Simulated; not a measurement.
Reaction (β-hydride elimination): `C[CH](C)[Ge][NH2]` → `[NH2][GeH]` + `C=CC`

Computed with an electronic-structure code on PBE0-D4/def2-TZVP structures; ΔE is electronic, products minus reactants. CCSD(T)/CBS adds triple-zeta CCSD(T) − MP2 to the extrapolated MP2 energy (def2 sets, frozen cores). Functionals use def2-TZVPP. For Ge outer-core shells are correlated without core-valence functions, which leaves a few kJ/mol of doubt a bond. Scalar relativity is left out up to krypton. One conformer a species, not always the lowest.

`C[CH](C)[Ge][NH2]`:

Z-matrix (Å, degrees):
```
C
C 1 1.522
H 1 1.094 2 111.7
H 1 1.097 2 111.2 3 119.4
H 1 1.094 2 112.3 3 -120.4
C 2 1.523 1 111.9 3 -61.0
Ge 2 2.025 1 112.5 3 64.8
H 2 1.097 1 108.3 3 179.7
H 6 1.095 2 111.6 1 61.0
H 6 1.097 2 111.2 1 -58.6
H 6 1.095 2 112.3 1 -178.7
N 7 1.819 2 96.7 1 -60.4
H 12 1.009 7 126.2 2 0.6
H 12 1.007 7 121.6 2 -179.5
```

`[NH2][GeH]`:

Cartesian coordinates in Å:
```
N -0.505 -0.297 -0.148
Ge 0.601 0.339 1.144
H -1.349 -0.800 0.074
H -0.365 -0.199 -1.141
H 1.619 0.956 0.072
```

`C=CC`:

```xyz
9

C     0.376    0.880    1.002
C    -0.086    0.505   -0.183
C    -0.231   -0.906   -0.638
H     0.690    0.151    1.743
H     0.458    1.926    1.274
H    -0.387    1.273   -0.893
H    -1.271   -1.131   -0.893
H     0.359   -1.089   -1.542
H     0.093   -1.609    0.131
```

| level | ΔE (kcal/mol) |
| --- | --- |
| PBE-D4 | 28.4 |
| r2SCAN0-D4 | 29.9 |
| ωB97X-V | 28.8 |
| PBE | 25.0 |
| BHLYP | 22.5 |
| HF/def2-SVP | 19.1 |
| CCSD/def2-SVP | 25.8 |
| SCS-MP2/def2-QZVPP | 27.8 |

(1) What does CCSD(T)/CBS give? (An estimate is asked.)

(2) What do rigid-rotor, harmonic-oscillator terms from PBE0-D4/def2-TZVP frequencies (298.15 K, 1 bar) make of the CCSD(T)/CBS value? (Estimate.)

Largest T1 diagnostic among the species: 0.015.

## Answers

(1) The calculation gave: +28.5 kcal/mol. The listed levels differ from it by -0.1, 1.4, 0.3, -3.5, -6.0, -9.4, -2.7, -0.7 kcal/mol.

(2) Computed: ΔZPE = -4.2 kcal/mol, ΔH = +24.7 kcal/mol, ΔS = 155 J/(mol·K), ΔG = +13.7 kcal/mol. Modes under 50 cm⁻¹ make the entropy rough.

From BLYP to BHLYP (50 % exact exchange), in def2-TZVPP and without D4, ΔE moves by +6.2 kcal/mol. Leaving LDA and LC-ωPBE aside and taking each functional with its dispersion term where it has one, the values, not all of them listed here, spread over 7.5 kcal/mol, from BLYP-D4 to PBE-QIDH. LDA lies +10.3 kcal/mol from PBE without D4.

CCSD(T)/CBS has its own doubt, a few kJ/mol and more with outer-core shells, so smaller differences from it don't rank the levels.

Wall-clock times of runs on species here (5 to 14 atoms): BLYP-D4/def2-TZVPP single point (3 runs), 0.8 to 2 s each on 2 to 8 threads; PBE-D4/def2-TZVPP single point (3 runs), 1.1 to 2.5 s each on 2 to 8 threads; r2SCAN0-D4/def2-TZVPP single point (3 runs), 1.7 to 4.5 s each on 2 to 8 threads; CCSD(T)/def2-TZVPP single point (3 runs), 7.5 s to 5.3 min each on 2 to 8 threads; MP2/def2-QZVPP single point (2 runs), 7.5 to 28 s each on 2 to 8 threads; CCSD(T)/def2-QZVPP single point, 65 s on 2 threads. The processor was Arm Neoverse V1 (where recorded). Some hosts were shared, and the program was a development build.
